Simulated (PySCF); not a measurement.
Isomers of C10H10. The calculation used PBE0-D3(BJ)/def2-SVP geometry optimisation, gas phase in PySCF 2.14.0. Energies are electronic, without zero-point or thermal terms, for one conformer each. No frequencies were run at this level. Point groups hold within 0.08 Å.

Question: Rank from lowest to highest electronic energy at this level (kJ/mol).
A. `CC1=CCc2ccccc21` (3-methylindene)
B. `C#CC1=CC2(C=C1)CCC2`
C. `C#CC1=CC=CC12CCC2`
D. `[CH2:1]=[CH:2][C:3]1=[CH:4]/[CH:5]=[CH:6]\[CH:7]=[CH:8]/[CH:9]=[CH:10]\1` with C1–C2–C3–C4 177°, C3–C4–C5–C6 54°, C5–C6–C7–C8 -54°, C7–C8–C9–C10 57°, C2–C3–C10–C9 125°

Answer: A (0.0), D (281.6), C (347.9), B (362.4).

As drawn, the lowest has an aromatic ring, which the highest lacks; the highest has a four-membered ring, a C≡C bond and a quaternary carbon, which the lowest lacks.

```json
{"SMILES": "CC1=CCc2ccccc21", "E (Eh)": "-386.36743", "E rel (kJ/mol)": "0.0", "dipole (D)": "0.64", "point group": "Cs", "A, B, C (MHz)": "2513, 1260, 848.0"}
{"SMILES": "C=CC1=C/C=C\\C=C/C=C\\1", "E (Eh)": "-386.26016", "E rel (kJ/mol)": "281.6", "dipole (D)": "0.29", "point group": "C1", "A, B, C (MHz)": "2399, 1070, 829.4"}
{"SMILES": "C#CC1=CC=CC12CCC2", "E (Eh)": "-386.23493", "E rel (kJ/mol)": "347.9", "dipole (D)": "0.88", "point group": "Cs", "A, B, C (MHz)": "1758, 1491, 921.8"}
{"SMILES": "C#CC1=CC2(C=C1)CCC2", "E (Eh)": "-386.22938", "E rel (kJ/mol)": "362.4", "dipole (D)": "1.40", "point group": "Cs", "A, B, C (MHz)": "4129, 771.1, 722.3"}
```

Timing: 4 timed runs behind this (PBE0-D3(BJ)/def2-SVP geometry optimisation; inputs of 20 atoms) took 2.2 to 4 min of wall time each, on one thread of various Arm Neoverse and Intel Xeon processors (where recorded). Some hosts were shared with other jobs, which can slow a run.
